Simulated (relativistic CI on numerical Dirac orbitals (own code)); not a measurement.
Hyperfine structure of Ac⁸¹⁺, mass number 227

Computed by Dirac-Coulomb-Breit CI, orbitals from a KLI potential per configuration, model QED (radiative potential, 1s self-energy scaled to tabulated hydrogen-like ionisation energies), unscaled Slater integrals (own radial code, finite nucleus).

Configurations in the expansion (outside the closed core 1s2): 2s²2p⁴, 2s2p⁵, 2p⁶, 2s²2p³3s, 2p⁵3s, 2s²2p³3p, 2p⁵3p, 2s²2p³3d, 2p⁵3d, 2s2p⁴3s, 2s2p⁴3p, 2s2p⁴3d, 2s²2p³4s, 2s²2p³4p, 2s²2p³4d, 2s²2p³4f. Levels of other configurations are missing.

Nuclear spin I = 3/2, μ = 1.1 μN, Q = 1.74 b (tables of Stone and Pyykkö). The electronic factors are computed for point nuclear moments, without core polarisation or the Bohr-Weisskopf and QED corrections.

```
     Level   E (Ry)  A (GHz)  B (GHz)
2s²2p⁴ ³P2    0.000     1122      168
2s²2p⁴ ³P1  246.593    -2242    -2710
2s²2p⁴ ¹D2  247.898     4502    -5610
2s2p⁵ ³P°2  287.220    11810    -5410
2s2p⁵ ¹P°1  295.432    -9567    -2460
2s2p⁵ ³P°1  538.366    29260     -261
```

Levels with J = 0, under 50 % of one LS term, or S terms without an open s electron are left out. Small factors come from cancelling terms and can be off by tens of per cent or more.

At this charge energies of transitions that change n are usually good to better than 1 %, and those within a shell (Δn = 0) to a few per cent.

(1) Give the hyperfine levels of 2s²2p⁴ ³P1 relative to its centre of gravity.

Answers

(1) With K = F(F + 1) − I(I + 1) − J(J + 1), E = AK/2 + B[¾K(K + 1) − I(I + 1)J(J + 1)]/[2I(2I − 1)J(2J − 1)]: F = 1/2: 2213, F = 3/2: 4956, F = 5/2: -4042 GHz.

LS names give the leading component of a level, which can be under half, so a name can repeat, a term be missing and a line seem to break the LS rules.

The run behind this needed 1.5 s (wall time) on one thread (processor not recorded).
